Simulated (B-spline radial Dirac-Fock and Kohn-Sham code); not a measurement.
**Auger decay of the 4d3/2 hole in Rn⁶⁺**

System: radon as Rn⁶⁺ in the configuration [Xe] 4f14 5d10 6s2.

Input of the calculation (task.json; shells as n, l, electrons):

```json
{"items": [{
  "Z": 86,
  "q": 6,
  "cfg": [[1, 0, 2], [2, 0, 2], [2, 1, 6], [3, 0, 2], [3, 1, 6], [3, 2, 10], [4, 0, 2], [4, 1, 6], [4, 2, 10], [4, 3, 14], [5, 0, 2], [5, 1, 6], [5, 2, 10], [6, 0, 2]],
  "A": 222,
  "rrms": 5.6915,
  "do": ["binding", "quiet", "decay"],
  "holes": ["K", "L1", "L2", "L3", "M1", "M2", "M3", "M4", "M5", "N1", "N2", "N3", "N4", "N5", "N6", "N7"]
}]}
```

Launch: `python xray_run.py task.json out`

The computed values come from an atomic code on a B-spline grid: one-electron (LDA, Dirac) transition rates at Dirac-Fock energies. Kinetic energies are configuration averages from the vacuum level; the two-hole energies are estimated from single-hole states.

```
transition  kinetic energy (eV)  width (meV)  share (%)
   N4-N6O1                12.08          694       13.3
   N4-N7O1                18.91         55.1        1.1
   N4-N6O2                67.43          586       11.2
   N4-N7O2                74.03          100        1.9
   N4-N6O3                101.5          777       14.9
   N4-N7O3                108.4         49.6        0.9
   N4-N6O4                185.0          728       14.0
   N4-N6O5                189.8          765       14.7
   N4-N7O4                191.7          797       15.3
   N4-N7O5                196.7         33.9        0.7
   N4-O1O4                201.9         73.5        1.4
   N4-O1O5                206.7         17.2        0.3
   N4-N6P1                230.6          138        2.6
   N4-O2O4                258.0         45.5        0.9
   N4-O3O4                289.5         95.4        1.8
   N4-O4O4                371.5         56.1        1.1
   N4-O4O5                376.0          111        2.1
```

Coster-Kronig rates are the weakest part of this model and often come out 1.5 to 2.5 times too large. The listed channels hold 98 % of the non-radiative rate. Summed by principal shells, of 5.22 eV in all: NNO 87.9 %, NOO 9.0 %, NNP 2.8 %, NOP 0.3 %.
